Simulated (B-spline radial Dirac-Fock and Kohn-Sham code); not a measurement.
A summary of the ionisation energies of americium (Z = 95) against charge, from ΔSCF Dirac-Fock with Breit, self-energy and vacuum polarisation, finite nucleus, configuration average and from the NIST table. The largest relative steps of the computed values, from charge +5 on, come at Am⁶⁺ (89 electrons left, 66.84 to 98.31 eV); Am¹⁷⁺ (78 electrons left, 304.2 to 428.9 eV); Am⁶⁷⁺ (28 electrons left, 5047.3 to 8133.6 eV); Am⁸⁵⁺ (10 electrons left, 13190.3 to 28636.9 eV). The median of |NIST − computed| / NIST over the 93 ions is 1.46 %.

```
charge  computed (eV)  NIST (eV)
     0           5.00    5.97381
     6          98.31         95
    12          195.0        206
    18          457.6        451
    24          638.8        646
    30          988.7        980
    36         1583.5       1490
    42         2013.6       1980
    48         2481.0       2480
    54         3281.8       3251
    60         4157.2       4033
    66         5047.3       5050
    72         9049.3       8950
    78        11064.1      10650
    84        13190.3      13190
    90        31088.9      34300
```
